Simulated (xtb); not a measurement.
The aim was a calculation of CH$_{3}$Se$_{2}$, charge -1, singlet, at a GFN2-xTB geometry (a state made from the parent by changing its charge), atoms displaced at random by about 0.06 Å a coordinate with xtb with GFN2-xTB.

xtb was given this input:
```
$ xtb mol.xyz --gfn 2 --chrg -1 --uhf 0 --hess --json

# file mol.xyz
6

C     -2.17021795    -0.47713250     0.03942245
Se    -0.67668313     0.90559184    -0.09075632
Se     1.18944381    -0.64526820     0.02651996
H     -2.11089301    -0.78486297     0.92172451
H     -3.08579038     0.11509663    -0.00346662
H     -1.96345319    -1.18249276    -0.84979469
```

Output, abridged:

```
   ID    Z sym.   atoms
    1    6 C      1
    2   34 Se     2, 3
    3    1 H      4-6

           -------------------------------------------------
          |                Calculation Setup                |
           -------------------------------------------------

           -------------------------------------------------
          |                 G F N 2 - x T B                 |
           -------------------------------------------------

          ...................................................
          :                      SETUP                      :
          :.................................................:
          :  # basis functions                  27          :
          :  # atomic orbitals                  25          :
          :  # shells                           11          :
          :  # electrons                        20          :
          :  max. iterations                   250          :
          :  Hamiltonian                  GFN2-xTB          :
          :  restarted?                      false          :
          :  GBSA solvation                  false          :
          :  PC potential                    false          :
          :  electronic temp.          300.0000000     K    :
          :  accuracy                    1.0000000          :
          :  -> integral cutoff          0.2500000E+02      :
          :  -> integral neglect         0.1000000E-07      :
          :  -> SCF convergence          0.1000000E-05 Eh   :
          :  -> wf. convergence          0.1000000E-03 e    :
          :  Broyden damping             0.4000000          :
          :  net charge                         -1          :
          :  unpaired electrons                  0          :
          ...................................................

 iter      E             dE          RMSdq      gap      omega  full diag
   1    -10.2313810 -0.102314E+02  0.866E+00    2.41       0.0  T
   2    -10.3367730 -0.105392E+00  0.879E+00    2.29       1.0  T
   3    -10.3521571 -0.153841E-01  0.532E+00    2.27       1.0  T
   4    -10.3540109 -0.185377E-02  0.582E-01    2.17       1.0  T
   5    -10.3540850 -0.740903E-04  0.325E-01    2.17       1.0  T
   6    -10.3541110 -0.260621E-04  0.132E-01    2.16       1.0  T
   7    -10.3541169 -0.591465E-05  0.383E-02    2.17       1.1  T
   8    -10.3541172 -0.285129E-06  0.188E-02    2.17       2.2  T
   9    -10.3541173 -0.101786E-06  0.620E-03    2.17       6.6  T
[...]
         :: total energy             -10.270287565135 Eh    ::
[...]
       2    198.75    -0.63942 ( 99.60%)    -0.64761 (  0.40%)    -0.63945
   ------------------------------------------------------------------------

   temp. (K)  partition function   enthalpy   heat capacity  entropy
                                   cal/mol     cal/K/mol   cal/K/mol   J/K/mol
 298.15  VIB   3.25                  960.345      6.289      5.563
         ROT  0.165E+06              888.752      2.981     26.857
         INT  0.537E+06             1849.098      9.269     32.420
         TR   0.220E+28             1481.254      4.968     41.332
         TOT                        3330.3515    14.2376    73.7518   308.5774

       T/K    H(0)-H(T)+PV         H(T)/Eh          T*S/Eh         G(T)/Eh
   ------------------------------------------------------------------------
    298.15    0.530725E-02    0.407675E-01    0.350419E-01    0.572563E-02
   ------------------------------------------------------------------------

         :::::::::::::::::::::::::::::::::::::::::::::::::::::
         ::                  THERMODYNAMIC                  ::
         :::::::::::::::::::::::::::::::::::::::::::::::::::::
         :: total free energy         -10.264561935003 Eh   ::
         ::.................................................::
         :: total energy              -10.270287565154 Eh   ::
         :: zero point energy           0.035460227438 Eh   ::
         :: G(RRHO) w/o ZPVE           -0.029734597288 Eh   ::
         :: G(RRHO) contrib.            0.005725630150 Eh   ::
         :::::::::::::::::::::::::::::::::::::::::::::::::::::
imag cut-off (cm-1) :    5.00
 found            2  significant imaginary frequencies
 writing imag mode distorted coords to xtbhess.xyz
 for further optimization.

           -------------------------------------------------
          | TOTAL ENERGY              -10.270287565154 Eh   |
          | TOTAL ENTHALPY            -10.229520084709 Eh   |
          | TOTAL FREE ENERGY         -10.264561935003 Eh   |
          | GRADIENT NORM               0.229855345929 Eh/α |
          | HOMO-LUMO GAP               2.165277307121 eV   |
           -------------------------------------------------
########################################################################
[WARNING] Runtime exception occurred
-1- hessian_numhess: Hessian on incompletely optimized geometry!
########################################################################

normal termination of xtb
```

Problem. What went wrong, and how is it mended?

Solution. --hess was run on a geometry that wasn't optimised. The run ends without an error, but with the wrong result: -10.27029 Eh against -10.29904 Eh for the correct input (18.04 kcal/mol). Signs: gap 2.17 eV in place of 2.85 eV; gradient norm 0.230 Eh/bohr in place of 0.001 Eh/bohr. Mend: use --ohess.
```diff
-$ xtb mol.xyz --gfn 2 --chrg -1 --uhf 0 --hess --json
+$ xtb mol.xyz --gfn 2 --chrg -1 --uhf 0 --ohess --json
```
